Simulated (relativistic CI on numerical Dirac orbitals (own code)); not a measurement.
## No⁶⁴⁺: computed level list

These numbers are calculated, not measured: Dirac-Coulomb-Breit CI, KLI orbitals optimised for each configuration, model QED, unscaled Slater integrals (own radial code, finite nucleus).

Configuration list (outside the closed core [Ar] 3d10): 4s2.4p6.4d2, 4s2.4p6.4d.4f, 4s2.4p5.4d3, 4s2.4p5.4d2.4f, 4s.4p6.4d3, 4s.4p6.4d2.4f, 4s2.4p6.4f.5s, 4s2.4p6.4d.5s, 4s2.4p6.4d.5p, 4s2.4p6.4f2, 4s2.4p5.4f3, 4s.4p6.4f3, 4s2.4p6.4f.5p, 4s2.4p5.4f2.5p, 4s.4p6.4f2.5p. Double excitations out of closed p, d and f shells are left out; levels of such configurations are missing from the list, as are those of other unlisted configurations, and high levels can miss mixing partners.

The lowest level is 4s2.4p6.4d2 3F_2, with 70 % of that term; Hund's rules for 4s2.4p6.4d2 give 3F with J = 2, in agreement.

```tsv
No.	Configuration	Term	J	E (Ry)	%	Next component (%)	Landé g
1	4s2.4p6.4d2	3F	2	0.0000	70	26 1D	0.775
2	4s2.4p6.4d2	3P	0	1.0931	65	35 1S	
3	4s2.4p6.4d2	3F	3	7.2778	100		1.073
4	4s2.4p6.4d2	3P	2	7.7413	50	26 1D	1.163
5	4s2.4p6.4d2	3P	1	7.9304	100		1.491
6	4s2.4p6.4d2	1G	4	7.9386	76	24 3F	1.050
7	4s2.4p6.4d2	3F	4	14.9287	76	24 1G	1.180
8	4s2.4p6.4d2	1D	2	15.3205	47	46 3P	1.197
9	4s2.4p6.4d2	1S	0	16.4450	65	35 3P	
10	4s2.4p5.4d3	3D°	2	19.7581	28	17 5F°	1.081
11	4s2.4p5.4d3	5D°	1	20.1070	24	24 3P°	1.030
12	4s2.4p5.4d3	3P°	0	20.1845	50	42 5D°	
13	4s2.4p5.4d3	3F°	3	20.3244	26	18 3G°	1.058
14	4s2.4p5.4d3	5F°	3	26.4973	37	23 3D°	1.262
15	4s2.4p5.4d3	5S°	2	26.8102	25	23 3P°	1.477
16	4s2.4p5.4d3	5G°	4	26.8338	31	23 3F°	1.181
17	4s2.4p5.4d3	5D°	2	27.1191	38	32 3F°	1.118
18	4s2.4p5.4d3	5D°	1	27.1497	40	33 3D°	1.009
19	4s2.4p5.4d3	3G°	5	27.2679	34	33 3H°	1.132
20	4s2.4p5.4d3	5D°	0	27.2843	41	38 3P°	
21	4s2.4p5.4d3	3F°	4	27.3137	28	22 3H°	1.069
22	4s2.4p5.4d3	3H°	6	27.3154	42	26 3I°	1.100
23	4s2.4p5.4d3	3G°	3	27.3161	43	20 3F°	1.030
24	4s2.4p5.4d3	3G°	4	27.7089	34	24 3F°	1.088
25	4s2.4p5.4d3	3D°	2	27.7816	33	24 5D°	1.201
26	4s2.4p5.4d3	3S°	1	27.7931	32	26 3P°	1.608
27	4s2.4p5.4d3	3G°	3	27.8950	27	23 3F°	1.128
28	4s2.4p5.4d3	1H°	5	28.1908	32	31 3G°	1.063
29	4s2.4p5.4d3	3G°	3	28.4349	41	23 4s2.4p6.4d.4f 3G°	0.850
30	4s2.4p5.4d3	3F°	4	28.6369	43	19 3G°	1.191
```

Energies count from the lowest computed level; ° marks odd parity.

The mean weight of the leading LS term, summed over parents, in these 30 levels is 46 %, and that of the leading jj configuration (from the same eigenvectors) 98 %, so jj coupling describes them better and the LS labels are nominal.

At this charge energies of transitions that change n are usually good to better than 1 %, and those within a shell (Δn = 0) to a few per cent.

LS names give the leading component of a level, which can be under half, so a name can repeat, a term be missing and a line seem to break the LS rules.

Run time: the run behind this took 0.96 s of wall time on one thread of Intel Xeon 6975P-C (Granite Rapids). The host was shared, so the time is rough.
